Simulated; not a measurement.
A set of 12 reactions (group exchange), with CCSD(T)/CBS values in kJ/mol:

| reaction | ΔE |
| --- | --- |
| `B[SiH](N)P` + `CC(=O)O` → `N[SiH2]P` + `BOC(C)=O` | -118.1 |
| `C[Si](F)(F)[GeH3]` + `CCBr` → `[GeH3][CH2]CBr` + `C[SiH](F)F` | 19.8 |
| `CC(O)(O)[TeH]` + `N=C(O)[SiH3]` → `N=C([SiH3])[TeH]` + `CC(O)(O)O` | -5.7 |
| `CSSC` + `ClCCl` → `CC(Cl)Cl` + `CSS` | -15.6 |
| `N/C(O)=[N]\[AlH2]` + CH₄ → `C/C(O)=[N]\[AlH2]` + NH₃ | 18.9 |
| `C[CH2][InH][OH]` + `[CH3][ZnH]` → `CC[CH2][ZnH]` + `[OH][InH2]` | 32.6 |
| `FC[SiH]1CC1` + `[SiH3]Cl` → `Cl[SiH2][SiH]1CC1` + `CF` | -32.8 |
| `C=[N][Al]([NH2])[OH]` + SiH₄ → `C=[N][Al]([OH])[SiH3]` + NH₃ | 68.9 |
| `[SiH3]C1([SiH3])[SiH2]S1` + `[CH2]1[NH][GeH2]1` → `[SiH3][CH]1[NH][GeH2]1` + `[SiH3]C1[SiH2]S1` | 14.3 |
| `C[SiH2]OCO` + `C/C(Cl)=C/F` → `C[SiH2]/C(Cl)=C\F` + `COCO` | 143.0 |
| `O[SiH](F)N[SiH3]` + `C=C[SiH2]O` → `O[SiH2]/C=C\[SiH](O)F` + `N[SiH3]` | 70.4 |
| `C=CCI` + `[AlH2][SiH3]` → `C=C[SiH2][AlH2]` + `CI` | -20.4 |

Gas-phase electronic energies from the program, PBE0-D4/def2-TZVP geometries. CCSD(T)/CBS is the MP2 limit (def2-TZVPP, def2-QZVPP) plus CCSD(T) − MP2 in def2-TZVPP, frozen cores. This one scheme is used for every species. Double bonds are as drawn, so ΔE can hold a change between cis and trans. DFT in def2-TZVPP. B3LYP here is the variant with VWN-RPA as its local correlation; programs differ in this. Elements past krypton have def2 core potentials. For Br, Ge, I, In, Te outer-core shells are correlated without core-valence functions, which leaves a few kJ/mol of doubt a bond. Scalar relativity is left out up to krypton. Each species was taken in one conformer, which may not be the lowest.

(1) Give the mean, mean absolute and largest difference (level minus CCSD(T)/CBS, kJ/mol) for: PBE-D4, r2SCAN-D4, PBE0-D4, B2PLYP, PBE, r2SCAN, PBE0, B3LYP, HF/def2-TZVPP, MP2/def2-TZVPP, SCS-MP2/def2-TZVPP, CCSD(T)/def2-TZVPP, HF/def2-QZVPP, MP2/def2-QZVPP. (Estimate.)

The largest T1 diagnostic in the set is 0.017, for `[OH][InH2]` (customary mark 0.02).

CCSD(T)/CBS is a level of theory with its own doubt, and the functionals carry their triple-zeta basis error, so these figures describe this set and don't rank the functionals.

Answers

(1) Computed: 
```json
{"level": "PBE-D4", "mean": "1.8", "mean absolute": "12.1", "largest": "36.9"}
{"level": "r2SCAN-D4", "mean": "2.9", "mean absolute": "5.9", "largest": "19.5"}
{"level": "PBE0-D4", "mean": "1.3", "mean absolute": "8.6", "largest": "24.1"}
{"level": "B2PLYP", "mean": "1.4", "mean absolute": "3.5", "largest": "8.2"}
{"level": "PBE", "mean": "2.3", "mean absolute": "11.1", "largest": "34.1"}
{"level": "r2SCAN", "mean": "3.1", "mean absolute": "5.6", "largest": "19.0"}
{"level": "PBE0", "mean": "1.8", "mean absolute": "7.5", "largest": "21.8"}
{"level": "B3LYP", "mean": "1.9", "mean absolute": "5.1", "largest": "11.1"}
{"level": "HF/def2-TZVPP", "mean": "-1.6", "mean absolute": "13.6", "largest": "-61.8"}
{"level": "MP2/def2-TZVPP", "mean": "1.4", "mean absolute": "2.9", "largest": "7.9"}
{"level": "SCS-MP2/def2-TZVPP", "mean": "0.0", "mean absolute": "4.3", "largest": "-14.8"}
{"level": "CCSD(T)/def2-TZVPP", "mean": "-0.9", "mean absolute": "1.5", "largest": "-3.6"}
{"level": "HF/def2-QZVPP", "mean": "-1.2", "mean absolute": "14.1", "largest": "-63.2"}
{"level": "MP2/def2-QZVPP", "mean": "2.0", "mean absolute": "3.1", "largest": "8.7"}
```

Wall times of runs on species here (4 to 14 atoms): PBE-D4/def2-TZVPP single point (47 runs), 0.3 to 8 s each on 2 to 4 threads, plus one NVIDIA H100 GPU for 2 of the runs; PBE0-D4/def2-TZVPP single point (47 runs), 0.25 to 9.5 s each on 2 to 4 threads, plus one NVIDIA H100 GPU for 2 of the runs; CCSD(T)/def2-QZVPP single point (13 runs), 3.9 to 63 s each on 2 to 4 threads, plus one NVIDIA H100 GPU for 5 of the runs; MP2/def2-QZVPP single point (32 runs), 5.5 to 77 s each on 2 to 4 threads, plus one NVIDIA H100 GPU for 4 of the runs; CCSD(T)/def2-TZVPP single point (45 runs), 0.55 s to 11 min each on 2 to 4 threads, plus one NVIDIA H100 GPU for 8 of the runs; PBE0-D4/def2-TZVP vibrational analysis (28 runs), 1.7 s to 9.3 min each on 2 to 4 threads. They ran on various AMD EPYC, Arm Neoverse and Intel Xeon processors (where recorded). Some hosts and some GPUs were shared, so the times are rough. The program was a development build.
